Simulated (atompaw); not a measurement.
PBE PAW (atompaw) dataset for Rb, scalar-relativistic all-electron reference.

Rb (Z = 37), PAW, made with atompaw 4.2.0.5 (PBE, scalar-relativistic). Core [Ar] 3d10, reference 4s2 4p6 4d0 5s0.5 5p0 (charge +0.5). Waves: 4s (bound); 5s (bound); 4p (bound); 5p (bound, empty); 4d (bound, empty); 4d channel at 3.25 Ry. Local part: ultrasoft scheme with l = 3 at -0.5 Ry, radius 2.05 bohr. Core correction: smooth core density matched at 2.35 bohr. Augmentation charge: besselshape compensation charge, radius 2.30 bohr; PAW radius 3.00 bohr; waves and projectors: bloechl.

All-electron outer shells of the reference configuration (PBE, scalar-relativistic, ld1.x):

| shell | level (eV) | outermost node (bohr) | outermost maximum (bohr) |
| --- | --- | --- | --- |
| 3d | -106.64 | – | 0.39 |
| 4s | -34.55 | 0.62 | 1.25 |
| 4p | -18.61 | 0.64 | 1.42 |
| 5s | -4.12 | 1.78 | 4.01 |
| 5p | -2.25 | 2.17 | 5.55 |
| 4d | -1.65 | 0.70 | 3.50 |

Question: Does the generator finish with these settings?

Answer: Yes, a potential is produced.

Question: Estimate the cutoffs (Ry, on a coarse ladder) from which the occupation-weighted sum of valence levels, in a spherical-Bessel basis at the reference potential, stays within 10 and 1 mRy of its value at 400 Ry.

Answer: 25 Ry and 30 Ry.

Question: What does a ghost test show?

Answer: No extra level below or beside the all-electron valence levels (s, p, d, f tested).

Question: Is the overlap operator S = 1 + Σ q|β⟩⟨β| positive definite (Bessel basis up to 400 Ry)?

Answer: Yes: its lowest eigenvalue is 0.39 (s channel).

Cost: the atompaw run behind this needed 5.8 s (wall time) on one thread (processor not recorded).
